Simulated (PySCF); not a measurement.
Ligand exchange on a metal centre used in film growth or etching (Zr CH3-H). All species are isolated molecules in the gas phase. One relaxed conformer stands for each flexible species; it need not be the lowest.

Quantity: redistribution energy (mixed species minus the weighted end members), in kJ/mol.

Case: 2 of 4 CH3 replaced by H: [Zr(CH3)2(H)2]. The other species in the difference include [Zr(CH3)4] (neutral, multiplicity 1). Geometry of [Zr(CH3)2(H)2] (neutral, multiplicity 1, Å):

```xyz
11

Zr     0.1135    -0.1001    -0.2060
C     -0.6086     1.2760    -1.7458
H     -1.4202     0.8900    -2.4001
H      0.2585     1.5593    -2.3892
H     -0.9742     2.2009    -1.2388
C     -0.9620    -2.0022    -0.3146
H     -0.2119    -2.8133    -0.4745
H     -1.7353    -2.0777    -1.1096
H     -1.4523    -2.1801     0.6722
H      1.9338    -0.4277    -0.5054
H     -0.2008     0.6675     1.4741
```

**Question.** Predict the redistribution energy (mixed species minus the weighted end members) from TPSSh-D3(BJ)/def2-TZVP // PBE-D3(BJ)/def2-SVP (PySCF).

**Answer.** -9.21 kJ/mol.
